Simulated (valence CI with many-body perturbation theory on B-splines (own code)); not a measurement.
Pa⁸⁶⁺: electric-dipole lines

Method: valence CI with perturbative core correlation (CI+MBPT): three valence electrons over a frozen Dirac-Fock core [He], radial functions for each j: 11 s, 11 p, 9 d, 7 f, 5 g, 2 h, 1 i, with the one-electron correlation potential Σ1 (screened to all orders), the two-electron term Σ2, the three-electron term Σ3, Breit, model QED; selected single and double excitations, second order for the rest (own B-spline code, finite nucleus).

No measured spectrum was set against this ion. As an estimate, large intervals hold to a few tenths of a per cent, small ones and those within an open d or f shell to about a per cent.

Lines 101 to 150 of 269 in falling wavelength, among levels below 23894 eV, chosen from the strongest by gf and those to the six lowest levels. Wavelengths and rates use the calculated energies. Electric multipoles are in the length gauge, E1 and E2 with the static RPA response of the core. Weak lines are less certain than strong ones. Lines between different terms over intervals too small for the method are left out, as are lines whose strength nearly cancels. The highest levels of a list are the least certain.

Levels are named by their leading jj configuration (3d3/2^4 stands for four electrons in 3d with j = 3/2), which in mixed levels can hold well under half, so a name can repeat and another be missing. Letters in brackets count levels of one name in rising energy.

```csv
λ vac (nm),Upper,Lower,A (s⁻¹),S (a.u.)
0.2885,(2s 2p3/2 3d3/2) J=1/2 [b],(2s^2 3d3/2) J=3/2,1.10e+14,2.61e-03
0.2885,(2s 2p3/2 3s) J=3/2 [b],(2s^2 3s) J=1/2,9.91e+13,4.70e-03
0.2883,(2s 2p3/2 3p3/2) J=1/2 [b],(2s^2 3p3/2) J=3/2,1.05e+14,2.48e-03
0.2882,(2p1/2 2p3/2 3s) J=3/2 [a],(2s 2p1/2 3s) J=1/2 [a],6.20e+13,2.93e-03
0.2882,(2s 2p1/2 2p3/2) J=3/2 [b],(2s^2 2p1/2) J=1/2,1.03e+14,4.87e-03
0.2882,(2s 2p1/2 2p3/2) J=1/2,(2s^2 2p1/2) J=1/2,1.09e+14,2.57e-03
0.2876,(2p1/2^2 2p3/2) J=3/2,(2s 2p1/2^2) J=1/2,7.73e+13,3.63e-03
0.2875,(2p1/2 2p3/2^2) J=1/2,(2s 2p1/2 2p3/2) J=3/2 [b],1.10e+14,2.57e-03
0.2874,(2p1/2 2p3/2^2) J=3/2,(2s 2p1/2 2p3/2) J=5/2,8.41e+12,3.94e-04
0.2869,(2s 2p3/2^2) J=1/2,(2s^2 2p3/2) J=3/2,8.32e+13,1.94e-03
0.2869,(2s 2p3/2^2) J=3/2,(2s^2 2p3/2) J=3/2,1.60e+14,7.45e-03
0.2860,(2p1/2 2p3/2^2) J=5/2,(2s 2p1/2 2p3/2) J=5/2,7.43e+13,5.15e-03
0.2846,(2p1/2 2p3/2^2) J=3/2,(2s 2p1/2 2p3/2) J=3/2 [a],7.90e+13,3.60e-03
0.2832,(2p1/2 2p3/2^2) J=5/2,(2s 2p1/2 2p3/2) J=3/2 [a],1.69e+12,1.14e-04
0.2819,(2p3/2^3) J=3/2,(2s 2p3/2^2) J=5/2,4.26e+13,1.89e-03
0.2617,(2s 2p1/2 4s) J=1/2 [a],(2s 2p1/2 3p3/2) J=3/2 [a],1.76e+14,3.12e-03
0.2616,(2s 2p1/2 4s) J=3/2,(2s 2p1/2 3p3/2) J=5/2,1.32e+14,4.67e-03
0.2614,(2s^2 4s) J=1/2,(2s^2 3p3/2) J=3/2,1.72e+14,3.02e-03
0.2049,(2s 2p1/2 4p1/2) J=1/2,(2s 2p1/2 3s) J=1/2 [a],2.08e+14,1.77e-03
0.2045,(2s^2 4p1/2) J=1/2,(2s^2 3s) J=1/2,2.32e+14,1.96e-03
0.09173,(2s 2p1/2 3s) J=1/2 [a],(2s 2p1/2 2p3/2) J=3/2 [b],5.18e+13,3.94e-05
0.09150,(2s 2p1/2 3s) J=3/2,(2s 2p1/2 2p3/2) J=3/2 [b],1.09e+14,1.64e-04
0.09119,(2s 2p1/2 3s) J=1/2 [b],(2s 2p1/2 2p3/2) J=3/2 [b],3.99e+14,2.99e-04
0.09114,(2p1/2 2p3/2 3s) J=5/2,(2p1/2 2p3/2^2) J=5/2,3.30e+14,7.41e-04
0.09107,(2p1/2 2p3/2 3s) J=3/2 [b],(2p1/2 2p3/2^2) J=5/2,5.00e+14,7.46e-04
0.09081,(2s 2p1/2 3s) J=3/2,(2s 2p1/2 2p3/2) J=5/2,5.36e+14,7.92e-04
0.09078,(2s 2p3/2 3s) J=5/2,(2s 2p3/2^2) J=5/2,3.37e+14,7.46e-04
0.09075,(2s 2p1/2 3s) J=1/2 [a],(2s 2p1/2 2p3/2) J=3/2 [a],6.18e+14,4.56e-04
0.09064,(2s^2 3s) J=1/2,(2s^2 2p3/2) J=3/2,7.02e+14,5.16e-04
0.09053,(2s 2p1/2 3s) J=3/2,(2s 2p1/2 2p3/2) J=3/2 [a],4.37e+13,6.40e-05
0.09052,(2s 2p3/2 3s) J=3/2 [a],(2s 2p3/2^2) J=5/2,5.26e+14,7.70e-04
0.08352,(2s 2p1/2 3d3/2) J=3/2 [a],(2s 2p1/2 2p3/2) J=3/2 [b],2.71e+14,3.11e-04
0.08332,(2s 2p1/2 3d3/2) J=5/2,(2s 2p1/2 2p3/2) J=3/2 [b],4.32e+13,7.40e-05
0.08326,(2p1/2^2 3d3/2) J=3/2,(2p1/2^2 2p3/2) J=3/2,6.23e+14,7.10e-04
0.08320,(2s 2p1/2 3d3/2) J=3/2 [b],(2s 2p1/2 2p3/2) J=3/2 [b],1.28e+14,1.46e-04
0.08320,(2p1/2 2p3/2 3d3/2) J=5/2 [a],(2p1/2 2p3/2^2) J=5/2,3.48e+14,5.93e-04
0.08318,(2s 2p1/2 3d3/2) J=1/2,(2s 2p1/2 2p3/2) J=3/2 [b],1.87e+14,1.06e-04
0.08296,(2p1/2 2p3/2 3d3/2) J=3/2 [b],(2p1/2 2p3/2^2) J=5/2,5.31e+14,5.99e-04
0.08274,(2s 2p1/2 3d3/2) J=5/2,(2s 2p1/2 2p3/2) J=5/2,5.74e+14,9.63e-04
0.08271,(2s 2p1/2 3d3/2) J=3/2 [a],(2s 2p1/2 2p3/2) J=3/2 [a],3.14e+14,3.50e-04
0.08263,(2s 2p3/2 3d3/2) J=5/2 [a],(2s 2p3/2^2) J=5/2,3.41e+14,5.69e-04
0.08263,(2s 2p1/2 3d3/2) J=3/2 [b],(2s 2p1/2 2p3/2) J=5/2,1.40e+14,1.56e-04
0.08259,(2s 2p3/2 3d3/2) J=3/2 [a],(2s 2p3/2^2) J=5/2,5.91e+14,6.58e-04
0.08254,(2s^2 3d3/2) J=3/2,(2s^2 2p3/2) J=3/2,6.40e+14,7.10e-04
0.08251,(2s 2p1/2 3d3/2) J=5/2,(2s 2p1/2 2p3/2) J=3/2 [a],3.65e+13,6.07e-05
0.08240,(2s 2p1/2 3d3/2) J=3/2 [b],(2s 2p1/2 2p3/2) J=3/2 [a],2.81e+14,3.10e-04
0.08237,(2s 2p1/2 3d3/2) J=1/2,(2s 2p1/2 2p3/2) J=3/2 [a],8.18e+13,4.51e-05
0.08191,(2s 2p1/2 3d5/2) J=5/2 [a],(2s 2p1/2 2p3/2) J=3/2 [b],3.86e+14,6.28e-04
0.08187,(2s 2p3/2 3d5/2) J=5/2 [a],(2s 2p3/2^2) J=3/2,4.78e+14,7.77e-04
0.08181,(2s 2p3/2 3d5/2) J=3/2 [a],(2s 2p3/2^2) J=3/2,1.03e+15,1.11e-03
```

The run behind this took 5.2 min of wall time on one thread of AMD EPYC 7R43 (Zen 3). The host was shared with other jobs.
